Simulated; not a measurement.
Reactions of CH₈O₂Si₂, SMILES `CO[SiH2][SiH2]O`.

Calculated with an electronic-structure code (gas phase, PBE0-D4/def2-TZVP geometries, no zero-point term in ΔE). CCSD(T)/CBS adds triple-zeta CCSD(T) − MP2 to the extrapolated MP2 energy (def2 sets, frozen cores). This one scheme is used for every species. DFT in def2-TZVPP. B3LYP here is the variant with VWN-RPA as its local correlation; programs differ in this. For Br, Se outer-core shells are correlated without core-valence functions, which leaves a few kJ/mol of doubt a bond. Scalar relativity is left out up to krypton. One conformer a species, not always the lowest.

```tsv
reaction	PBE-D4 (eV)	B3LYP-D4 (eV)	CCSD(T)/CBS(def2) (eV)
`CO[SiH2][SiH2]O` + `FC[SiH](S)Cl` → `CO[SiH2]CF` + `O[SiH2][SiH](S)Cl`	-0.12	-0.14	-0.12
`CO[SiH2][SiH2]O` + `BC[SiH2]F` → `O[SiH2][SiH2][SiH2]F` + `BCOC`	1.66	1.84	1.94
`CO[SiH2][SiH2]O` + `O[SiH](O)N[SiH2]Cl` → `O[SiH2]N[SiH](O)O` + `CO[SiH2][SiH2]Cl`	-0.12	-0.13	-0.15
`CO[SiH2][SiH2]O` + `[SiH3]CCCl` → `O[SiH2]CC[SiH3]` + `CO[SiH2]Cl`	-1.63	-1.77	-1.82
`CO[SiH2][SiH2]O` + `C[Se][Se]C` → `CO[SiH2][Se]C` + `C[Se][SiH2]O`	-1.10	-1.16	-1.31
`CO[SiH2][SiH2]O` + `C[SiH2]P` → `O[SiH2][SiH2]P` + `CO[SiH2]C`	-0.14	-0.15	-0.15
`CO[SiH2][SiH2]O` + `C[CH2][Al]([OH])[OH]` → `C[CH2][Al]([OH])[O]C` + `O[SiH2][SiH2]O`	0.09	0.08	0.10
`CO[SiH2][SiH2]O` + `C[SeH]` → `CO[SiH2][Se]C` + silanol	-0.73	-0.80	-0.87
`CO[SiH2][SiH2]O` + `ClC[SiH2]Br` → `O[SiH2][SiH2]CCl` + `CO[SiH2]Br`	-0.17	-0.17	-0.18
`CO[SiH2][SiH2]O` + `BO` → `BO[SiH2][SiH2]O` + CH₃OH	0.14	0.10	0.09
```

Largest T1 diagnostic: 0.014, for `BO`.

Wall times of runs on species here (5 to 15 atoms): PBE-D4/def2-TZVPP single point (30 runs), 0.75 to 6 s each on 2 to 4 threads, plus one NVIDIA H100 GPU for 5 of the runs; PBE0-D4/def2-TZVP vibrational analysis (21 runs), 13 s to 3.2 min each on 2 to 4 threads, plus one NVIDIA H100 GPU for 3 of the runs. They ran on various AMD EPYC, Arm Neoverse and Intel Xeon processors (where recorded). Some hosts and some GPUs were shared, and the program was a development build.
